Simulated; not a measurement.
Reactions of BFH3ISi (`B[SiH](F)I`).

Isolated molecules relaxed with PBE0-D4/def2-TZVP; ΔE leaves out vibrations. CCSD(T)/CBS is the MP2 limit (def2-TZVPP, def2-QZVPP) plus CCSD(T) − MP2 in def2-TZVPP, frozen cores. This one scheme is used for every species, atoms too. Open shells (•) are unrestricted, without spin–orbit coupling. Spin–orbit coupling would lower the free atoms: a little for B, F, Si; strongly for I. Elements past krypton have def2 core potentials. For I outer-core shells are correlated without core-valence functions, so the limit isn't a true one: a few kJ/mol of doubt a bond, and 10 to 20 or more in all where bonds break to atoms. Each species was taken in one conformer, which may not be the lowest. Close contacts that the SMILES don't draw, and that count in the energies: I···B 2.62 Å in `B[SiH](F)I`; S···B 2.08 Å in `B[SiH](F)S`; Cl···B 2.18 Å in `B[SiH](N)Cl`.

**Question.** Order these by ΔE at CCSD(T)/CBS, lowest first. (Estimate.)
A. `B[SiH](F)I` + `CC` → `CC[SiH](F)I` + BH₃
B. `B[SiH](F)I` + H–F → `B[SiH](F)F` + HI
C. `B[SiH](F)I` + `[SiH3]N[SiH2]Cl` → `BN([SiH3])[SiH2]Cl` + `F[SiH2]I`
D. `B[SiH](F)I` → B• + F• + 3 H• + I• + Si•
E. `B[SiH](F)I` + H₂S → `B[SiH](F)S` + HI
F. `B[SiH](F)I` + `N[SiH](Cl)Cl` → `F[SiH](Cl)I` + `B[SiH](N)Cl`
G. `B[SiH](F)I` + `N=C=O` → `F[SiH2]I` + `BN=C=O`

**Answer.** C (-31.3 kcal/mol), G (-28.6 kcal/mol), B (-9.4 kcal/mol), A (-3.1 kcal/mol), F (+5.1 kcal/mol), E (+7.6 kcal/mol), D (+537.0 kcal/mol).

Largest T1 diagnostic: 0.018, for `N=C=O`.

Wall-clock times of runs on species here (2 to 12 atoms): PBE0-D4/def2-TZVPP single point (17 runs), 0.15 to 5.5 s each; PBE0-D4/def2-TZVP vibrational analysis (16 runs), 1.2 s to 2.8 min each. They ran on 2 to 4 threads of various AMD EPYC and Arm Neoverse processors (where recorded). Some hosts were shared with other jobs. The program was a development build.
